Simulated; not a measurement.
`C#CC(=O)OC` + `FC(F)F` → `COC(=O)C(F)(F)F` + `C#C` at 700 K and 1 bar (formal exchange of groups at a C–C bond).

Gas-phase electronic energies from the program, PBE0-D4/def2-TZVP geometries. CCSD(T)/CBS is the MP2 limit (def2-TZVPP, def2-QZVPP) plus CCSD(T) − MP2 in def2-TZVPP, frozen cores. This one scheme is used for every species.

| species | CCSD(T)/CBS energy (Eh) | H − E (kJ/mol) | S (J/(mol·K)) |
| --- | --- | --- | --- |
| `C#CC(=O)OC` | -304.88279 | 259.3 | 435.4 |
| `FC(F)F` | -338.02896 | 105.5 | 315.2 |
| `COC(=O)C(F)(F)F` | -565.67592 | 262.6 | 502.6 |
| `C#C` | -77.22717 | 102.1 | 244.4 |

H − E and S are ideal-gas, rigid-rotor, harmonic terms from PBE0-D4/def2-TZVP. 1 Eh = 2625.50 kJ/mol, R = 8.31446 J/(mol·K).

**Question.** By hand: ΔE, ΔH, ΔS and ΔG.

**Answer.** ΔE = (-565.67592) + (-77.22717) − (-304.88279) − (-338.02896) = 0.00866 Eh = 22.7 kJ/mol. Δ(H − E) = 262.6 + 102.1 − 259.3 − 105.5 = -0.1, so ΔH = 22.6 kJ/mol. ΔS = 502.6 + 244.4 − 435.4 − 315.2 = -3.6 J/(mol·K). ΔG = 22.6 − 700 × (-3.6)/1000 = 25.1 kJ/mol.

**Question.** By hand: the equilibrium constant, and the temperature at which ΔG would vanish if ΔH and ΔS stayed fixed.

**Answer.** log₁₀ K = −ΔG/(RT ln 10) = -1.9. ΔH and −TΔS have one sign here, so there is no such temperature. One of them is within its doubt of zero, so this could turn.

The number of gas molecules stays the same, so ΔS is small and ΔH decides. A doubt of 5 kJ/mol in ΔE shifts log₁₀ K by 0.4 here. Modes under 60 cm⁻¹, often nearly free rotors, make the harmonic entropy too high. These are equilibria of isolated gas molecules and say nothing of rates. Largest T1 diagnostic: 0.016 (customary marks: 0.02 for closed shells, 0.045 for open ones).

Wall times of runs on species here (4 to 11 atoms): PBE0-D4/def2-TZVPP single point (4 runs), 0.4 to 1.9 s each on 2 to 4 threads, plus one NVIDIA H100 GPU for one of the runs; PBE0-D4/def2-TZVP vibrational analysis (4 runs), 6 to 95 s each on 2 to 4 threads, plus one NVIDIA H100 GPU for one of the runs. They ran on various AMD EPYC, Arm Neoverse and Intel Xeon processors (where recorded). Some hosts and some GPUs were shared, so the times are rough. The program was a development build.
